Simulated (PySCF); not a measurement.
# A small calculation by hand: oscillator strength and radiative lifetime

In(H)(F)2(SH2) (F2H3InS), SMILES S.[F][InH][F] (of its parts, which are bonded in the computed structure), neutral, multiplicity 1.

Geometry: PBE0-D3(BJ)/def2-SVP. The def2 effective core potentials stand for the cores of In; spin–orbit coupling is left out.

TDDFT-PBE0/def2-SVPD run with PySCF puts the first singlet state with f over 0.02 at 6.76 eV (vertical), with the transition dipole (-0.864, 0.178, 0.000) in atomic units.

Find the oscillator strength, the wavelength and the radiative lifetime that this transition would have in vacuum if emission retraced absorption.


|μ|² = 0.7782 au, so |μ| = 2.24 D. ΔE = 6.76/27.211 = 0.2484 hartree. f = (2/3) ΔE |μ|² = 0.129 (the program prints 0.129).
λ = 1239.84/6.76 = 183 nm; ν = 54523 cm⁻¹.
Einstein's coefficient A = 0.6670 ν² f s⁻¹ (ν in cm⁻¹) = 2.6e8 s⁻¹, so τ = 1/A = 3.9 ns. This state is S1. The figure is the radiative limit of this one transition; relaxation, internal conversion, crossing to triplets and a medium change what is measured.
